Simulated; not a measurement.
`O[SiH2]C=S` + CH₃SH → `CSC=S` + `O[SiH3]` at 298.15 K and 1 bar (substitution at a C–Si bond).

Calculated with an electronic-structure code (gas phase, PBE0-D4/def2-TZVP geometries, no zero-point term in ΔE). CBS: MP2 limit from def2 TZ/QZ plus the TZ coupled-cluster correction, frozen cores. This one scheme is used for every species. One conformer a species, not always the lowest.

```json
{"species": "`O[SiH2]C=S`", "CCSD(T)/CBS energy (Eh)": "-802.50269", "H − E (kJ/mol)": "142.7", "S (J/(mol·K))": "316.7"}
{"species": "CH₃SH", "CCSD(T)/CBS energy (Eh)": "-438.22835", "H − E (kJ/mol)": "133.0", "S (J/(mol·K))": "253.2"}
{"species": "`CSC=S`", "CCSD(T)/CBS energy (Eh)": "-874.03747", "H − E (kJ/mol)": "161.9", "S (J/(mol·K))": "316.4"}
{"species": "`O[SiH3]`", "CCSD(T)/CBS energy (Eh)": "-366.69042", "H − E (kJ/mol)": "113.6", "S (J/(mol·K))": "257.8"}
```

H − E and S are ideal-gas, rigid-rotor, harmonic terms from PBE0-D4/def2-TZVP, for one conformer and one mirror image of each species. 1 Eh = 2625.50 kJ/mol, R = 8.31446 J/(mol·K).

By hand: ΔE, ΔH, ΔS and ΔG.

ΔE = (-874.03747) + (-366.69042) − (-802.50269) − (-438.22835) = 0.00315 Eh = 8.3 kJ/mol. Δ(H − E) = 161.9 + 113.6 − 142.7 − 133.0 = -0.2, so ΔH = 8.1 kJ/mol. ΔS = 316.4 + 257.8 − 316.7 − 253.2 = 4.3 J/(mol·K). ΔG = 8.1 − 298.15 × (4.3)/1000 = 6.8 kJ/mol.

By hand: the equilibrium constant, and the temperature at which ΔG would vanish if ΔH and ΔS stayed fixed.

log₁₀ K = −ΔG/(RT ln 10) = -1.2. ΔG = 0 at ΔH/ΔS = 1884 K, though so small a ΔH makes that figure unsure.

The number of gas molecules stays the same, so ΔS is small and ΔH decides. A doubt of 5 kJ/mol in ΔE shifts log₁₀ K by 0.9 here. Other conformers and mirror images would add mixing entropy, several J/(mol·K) or more a flexible species. These are equilibria of isolated gas molecules and say nothing of rates. Largest T1 diagnostic: 0.016 (customary marks: 0.02 for closed shells, 0.045 for open ones).

Wall-clock times of runs on species here (6 to 8 atoms): PBE0-D4/def2-TZVP relaxation (4 runs), 2.7 to 33 s each; PBE0-D4/def2-TZVP vibrational analysis (4 runs), 7.5 s to 2.2 min each. They ran on 2 to 4 threads of Arm Neoverse V1 or Intel Xeon 6975P-C (where recorded). Some hosts were shared, so the times are rough. The program was a development build.
